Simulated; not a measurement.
C I, 6 electrons, occupied as [He] 2s2 2p(up 1.25, down 0.75) (fractional occupations, a model configuration).

Method: non-relativistic Kohn-Sham, r2SCAN, spin-polarised, spherical densities, point nucleus; meta-GGA in the generalised Kohn-Sham scheme; computed with a radial shooting solver on a logarithmic mesh with Libxc functionals.

Energy parts (hartree):
| part | energy |
|---|---|
| total | -37.75792 |
| kinetic | 37.62574 |
| electron-nucleus | -87.96862 |
| Hartree | 17.67260 |
| exchange-correlation | -5.08764 |

Orbitals (lengths in bohr, moments of r in powers of bohr; r(90%) holds 90 % of the orbital's charge):
[
 {"orbital": "1s up", "occ.": "1", "eigenvalue (hartree)": "-10.19721", "r(90%)": "0.484", "<r^4>": "0.02593"},
 {"orbital": "1s down", "occ.": "1", "eigenvalue (hartree)": "-10.18778", "r(90%)": "0.483", "<r^4>": "0.02574"},
 {"orbital": "2s up", "occ.": "1", "eigenvalue (hartree)": "-0.54727", "r(90%)": "2.51", "<r^4>": "17.10"},
 {"orbital": "2s down", "occ.": "1", "eigenvalue (hartree)": "-0.51394", "r(90%)": "2.54", "<r^4>": "18.21"},
 {"orbital": "2p up", "occ.": "1.25", "eigenvalue (hartree)": "-0.20739", "r(90%)": "3.05", "<r^4>": "40.69"},
 {"orbital": "2p down", "occ.": "0.75", "eigenvalue (hartree)": "-0.17586", "r(90%)": "3.17", "<r^4>": "49.08"}
]

The highest occupied level is 2p down at -4.785 eV. Summed over all electrons, <r^2> = 14.59 bohr^2, which gives a Langevin (diamagnetic) susceptibility term of -11.6 x 10^-6 cm^3/mol. The density falls to 0.001 e/bohr^3 at r = 3.67 bohr. Spin moment in Bohr magnetons: 0.5. Virial ratio -V/T = 2.00351. The spin density at the nucleus is 0.01688 e/bohr^3 (1s -0.07972, 2s 0.09661), a Fermi contact field of 0.885 T. The electron density at the nucleus is 128 e/bohr^3.

The calculation behind this took 0.05 s on one thread (processor not recorded).
